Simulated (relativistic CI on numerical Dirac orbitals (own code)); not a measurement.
Line list: Forbidden lines, Hs XCV

Method of calculation: Dirac-Coulomb-Breit CI, separate exchange-only KLI orbitals for each configuration, a model potential for QED, unscaled Slater integrals (own radial code, finite nucleus).

CI space (outside the closed core [Ne]): 3s2.3p2, 3s2.3p.3d, 3s.3p3, 3s2.3d2, 3p4, 3s.3p2.3d, 3p2.3d2, 3s.3p.3d2, 3p3.3d, 3s2.3d.4s, 3s2.3p.4s, 3s2.3d.4p, 3s2.3p.4p, 3s.3p.3d.4s, 3p3.4s, 3s2.3p.4d, 3s.3p.3d.4p, 3s2.3p.4f, 3p3.4p, 3s.3p2.4s, 3p2.3d.4s, 3s.3p2.4p, 3p2.3d.4p, 3s2.4s2, 3s.3p2.4d, 3s.3p2.4f, 3s2.3p.5s, 3s2.4s.4p, 3s2.3p.5p, 3s2.3p.5d, 3s2.4p2, 3s2.3p.5f, 3s2.3p.5g, 3s.3p.4s2, 3s.3p.4s.4p, 3s2.3p.6s. Levels of other configurations are missing.

```csv
λ vac (Å),Lower,Upper,Type,A (s⁻¹),E lower (eV),E upper (eV)
3.3805,3s.3p2.3d 3D_2 [13],3p2.3d2 3P_0 [119],E2,1.55e+11,3621.84,7289.46
3.3930,3s.3p2.3d 3D_1 [8],3p2.3d2 3P_1 [106],E2,6.77e+10,3108.72,6762.86
3.4108,3s.3p2.3d 3D_2 [9],3p2.3d2 1G_4 [105],E2,6.83e+10,3121.99,6757.08
3.4206,3s.3p2.3d 3D_2 [13],3p2.3d2 3P_2 [118],E2,1.17e+11,3621.84,7246.43
3.4232,3s2.3p2 3P_0 [1],3s.3p2.3d 3D_2 [13],E2,9.20e+10,0.00,3621.84
3.4328,3s2.3p.3d 3F°_3 [11],3s.3p.3d2 3G°_4 [111],E2,1.39e+11,3279.77,6891.49
3.9045,3s.3p2.3d 3D_2 [9],3p2.3d2 3P_0 [79],E2,7.57e+10,3121.99,6297.41
3.9436,3s.3p2.3d 3D_1 [8],3p2.3d2 3F_2 [78],E2,2.24e+10,3108.72,6252.65
3.9603,3s.3p2.3d 3D_2 [9],3p2.3d2 3F_2 [78],E2,4.90e+10,3121.99,6252.65
3.9713,3s2.3p2 3P_0 [1],3s.3p2.3d 3D_2 [9],E2,2.58e+10,0.00,3121.99
3.9824,3s2.3p.3d 3F°_2 [6],3s.3p.3d2 3G°_3 [50],E2,3.47e+10,2780.05,5893.38
4.0020,3s2.3p2 1D_2 [3],3s.3p2.3d 3G_4 [30],E2,2.04e+10,2438.75,5536.78
4.9824,3s2.3p2 3P_1 [2],3s2.3p2 1S_0 [15],M1,1.20e+11,2426.08,4914.53
5.0079,3s2.3p2 1D_2 [3],3s2.3p2 1S_0 [15],E2,2.33e+10,2438.75,4914.53
5.0498,3s2.3p2 3P_1 [2],3s2.3p2 3P_2 [14],E2,6.72e+09,2426.08,4881.33
5.0498,3s2.3p2 3P_1 [2],3s2.3p2 3P_2 [14],M1,5.81e+10,2426.08,4881.33
5.0759,3s2.3p2 1D_2 [3],3s2.3p2 3P_2 [14],E2,1.56e+10,2438.75,4881.33
5.0759,3s2.3p2 1D_2 [3],3s2.3p2 3P_2 [14],M1,5.81e+10,2438.75,4881.33
5.0839,3s2.3p2 3P_0 [1],3s2.3p2 1D_2 [3],E2,8.83e+09,0.00,2438.75
5.0892,3s2.3p.3d 3P°_2 [10],3s2.3p.3d 1D°_2 [44],M1,4.51e+10,3275.09,5711.31
5.1105,3s2.3p2 3P_0 [1],3s2.3p2 3P_1 [2],M1,7.63e+10,0.00,2426.08
5.1275,3s2.3p.3d 3P°_2 [10],3s2.3p.3d 3F°_4 [42],E2,6.67e+09,3275.09,5693.11
5.1344,3s.3p2.3d 3D_2 [9],3s.3p2.3d 3G_4 [30],E2,9.45e+09,3121.99,5536.78
5.1375,3s2.3p.3d 3F°_3 [11],3s2.3p.3d 3F°_4 [42],E2,3.58e+09,3279.77,5693.11
5.1375,3s2.3p.3d 3F°_3 [11],3s2.3p.3d 3F°_4 [42],M1,5.79e+10,3279.77,5693.11
5.1742,3s.3p2.3d 3D_3 [12],3s.3p2.3d 3G_5 [60],E2,8.48e+09,3596.44,5992.66
5.1884,3s.3p2.3d 3D_1 [8],3s.3p2.3d 5D_1 [28],M1,5.90e+10,3108.72,5498.34
5.1954,3s.3p2.3d 3D_1 [8],3s.3p2.3d 5D_0 [27],M1,6.31e+10,3108.72,5495.16
5.2280,3s.3p.3d2 3G°_5 [109],3s.3p.3d2 5G°_6 [252],M1,5.75e+10,6863.05,9234.59
5.2545,3s.3p2.3d 3D_3 [12],3s.3p2.3d 5D_4 [54],M1,6.10e+10,3596.44,5956.00
```

Terms are leading LS components. Brackets give the number of a level in order of energy, since labels repeat. The list gives strong lines, with weight on those to low levels, among the lowest 400 of 1096 levels, so that lines to higher ones, which can be the strongest, are missing. Levels whose partners in the same complex of configurations lie outside the list can be far off, and so can their lines. Rates are taken at the computed energies, electric ones in the length gauge.

At this charge energies of transitions that change n are usually good to better than 1 %, and those within a shell (Δn = 0) to a few per cent.

LS names give the leading component of a level, which can be under half, so a name can repeat, a term be missing and a line seem to break the LS rules.

The calculation behind this took 2 s (wall time) on one thread (processor not recorded).
